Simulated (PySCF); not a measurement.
Species: SbH2Br.
Bonds: Sb1–Br4. Hydrogens: H2, H3 on Sb1.

The calculation used PBE0-D3(BJ)/def2-SVP geometry optimisation, gas phase, def2 core potentials past Kr (PySCF 2.14.0).

(1) List the bond lengths and angles at this level.

## Answers

(1) 
```
          bond  length (pm)
Sb1–H2, Sb1–H3        172.0
       Sb1–Br4        252.8
```

Bonds in one row agree within 1 pm and their mean is given. A selection of angles:
```
     angle  degrees
 H2–Sb1–H3     89.9
H2–Sb1–Br4     93.7
```

Sb1 (antimony bonded to Br and 2 H) is pyramidal (angles 93.7°, 93.7° and 89.9°, sum 277.3°, 1.06 Å off the plane of its three neighbours).

Point group: Cs (every atom within 0.08 Å of its image). Whether it is a minimum is left open (no frequencies).


Compound: PF2Br.
Numbering: `[F:1][P:2]([F:3])[Br:4]`

Method used: PySCF, PBE0-D3(BJ)/def2-SVP geometry optimisation, gas phase.

List the bond lengths and angles at this level.

```json
{"bond": "F1–P2, P2–F3", "length (bohr)": "3.023", "order": "single"}
{"bond": "P2–Br4", "length (bohr)": "4.210", "order": "single"}
```

Bonds in one row agree within 0.02 bohr and their mean is given. Orders are formal, as drawn. A selection of angles:
```json
{"angle": "F1–P2–F3", "degrees": "97.2"}
{"angle": "F1–P2–Br4", "degrees": "98.9"}
```

P2 (three-coordinate phosphorus) is pyramidal (angles 99.1°, 98.9° and 97.2°, sum 295.2°, 0.85 Å off the plane of its three neighbours).

Point group: Cs (every atom within 0.08 Å of its image). Whether it is a minimum is left open (no frequencies).

Of two timed runs behind this (PBE0-D3(BJ)/def2-SVP geometry optimisation; inputs of 4 atoms), the shorter took 14 s of wall time and the longer 32 s, on one thread of Intel Xeon Platinum 8488C (where recorded). Some hosts were shared, so the times are rough.
